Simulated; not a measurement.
Input (PBE0/def2-SVP):

Input:
```yaml
crystal:
  periodic: [false, false, false]
  atoms:
    - {symbol: Sn, position_ang: [-0.00000000, -0.00000000, -0.29954676]}
    - {symbol: F, position_ang: [0.00000000, 0.00000000, 1.66414866]}
basis:
  gaussian:
    orbitals: def2-SVP
hamiltonian:
  xc: {name: PBE0}
magnetization: {spin_polarized: true, initial_magnetization: 1}
```

Output:

```
Functional definition: PBE0
integrals: 0.01 GiB planned
468 factors; integrals over basis functions are off by at most 2.7e-4 eV
mean field: 0.13 GiB planned
mean field evaluation 1: about -8541.1719 eV, gradient 2.6e1 eV
mean field evaluation 2: about -8510.3963 eV, gradient 9.5e1 eV
mean field evaluation 4: about -8543.6315 eV, gradient 1.1e0 eV
mean field evaluation 8: about -8543.6649 eV, gradient 2.3e-2 eV
mean field evaluation 16: about -8543.6649 eV, gradient 5.0e-5 eV
mean field -8543.66486129 eV, -313.9738925485 hartree, gradient 5.0e-5 eV, S^2 0.752996; 1 other end points of the search recorded, 0 dependent functions left out
reference -8543.66488259 eV, -313.9738933310 hartree; 16, 15 occupied and 24, 25 virtual orbitals, 468 factors
Total energy: -8543.66488259 eV, -313.9738933310 hartree
```
